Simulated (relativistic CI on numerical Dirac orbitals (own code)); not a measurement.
## Charge states of polonium

Calculated at this level of theory: Dirac-Coulomb-Breit CI, orbitals from a KLI potential per configuration, model QED, valence Slater integrals scaled by 0.9 (own radial code, finite nucleus).

Each species is treated in one configuration, given outside its closed core. Radial values are for the open shell of highest l, unscaled and averaged over j; ζ includes the Breit term. Labels give the leading LS character, summed over repeated terms.

```csv
Ion,Configuration,Its lowest level,LS weight (%),g_J,g√(J(J+1)),ζ (cm⁻¹),Next level,E (cm⁻¹)
Po,4f14 5d10 6s2 6p4,3P_2,81,1.402,3.43,13180,3P_0,8432.5
Po⁺,4f14 5d10 6s2 6p3,4S°_3/2,56,1.625,3.15,15090,2D°_3/2,17463
Po²⁺,4f14 5d10 6s2 6p2,?,?,?,?,?,?,?
Po³⁺,4f14 5d10 6s2 6p,2P°_1/2,100,0.666,0.58,19110,2P°_3/2,28674
Po⁴⁺,4f14 5d10 6s2,1S_0,100,,0.00,,,
Po⁵⁺,4f14 5d10 6s,2S_1/2,100,2.002,1.73,,,
Po⁶⁺,4f14 5d10,1S_0,100,,0.00,,,
Po⁷⁺,4f14 5d9,2D_5/2,100,1.200,3.55,11540,2D_3/2,28871
```

Problem. Fill in the row of Po²⁺.

Solution. Its lowest level 3P_0; LS weight (%) 82; g√(J(J+1)) 0.00; ζ (cm⁻¹) 17070; Next level 3P_1; E (cm⁻¹) 19211.

With one configuration, terms of near-neutral atoms and ions can be 10 to 25 % off, and close levels can change places.

At low charge ζ of a weakly bound d or f electron comes out too small.

Timing: 8 timed runs behind this took 0.13 to 0.27 s of wall time each (median 0.18 s), on one thread (processor not recorded).
